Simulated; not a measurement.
The same redistribution along the group B, Al, In.

Gas-phase electronic energies from the program, PBE0-D4/def2-TZVP geometries. CBS: MP2 limit from def2 TZ/QZ plus the TZ coupled-cluster correction, frozen cores. This one scheme is used for every species. DFT in def2-TZVPP. Elements past krypton have def2 core potentials. For Br, Cd, In outer-core shells are correlated without core-valence functions, which leaves a few kJ/mol of doubt a bond. Scalar relativity is left out up to krypton. One conformer a species, not always the lowest.

```tsv
reaction	CCSD(T)/CBS(def2) (kcal/mol)
`CB(O)Br` + `[NH2][Cd][OH]` → `CB(O)O` + `[NH2][Cd][Br]`	-40.6
`[CH3][Al]([OH])[Br]` + `[NH2][Cd][OH]` → `[CH3][Al]([OH])[OH]` + `[NH2][Cd][Br]`	?
`[CH3][In]([OH])[Br]` + `[NH2][Cd][OH]` → `[CH3][In]([OH])[OH]` + `[NH2][Cd][Br]`	-6.8
```

Task: Fill in the missing values. (Estimate.)

Result: the program gave: `[CH3][Al]([OH])[Br]` + `[NH2][Cd][OH]` → `[CH3][Al]([OH])[OH]` + `[NH2][Cd][Br]`: -25.6 kcal/mol.

Largest T1 diagnostic: 0.016, for `[CH3][In]([OH])[OH]`.

Wall-clock times of runs on species here: PBE0-D4/def2-TZVP vibrational analysis (8 runs), 21 s to 3.3 min each. They ran on 2 to 4 threads of various AMD EPYC and Arm Neoverse processors (where recorded), plus one NVIDIA H100 GPU for one of the runs. Some shared hosts and GPUs; development build.
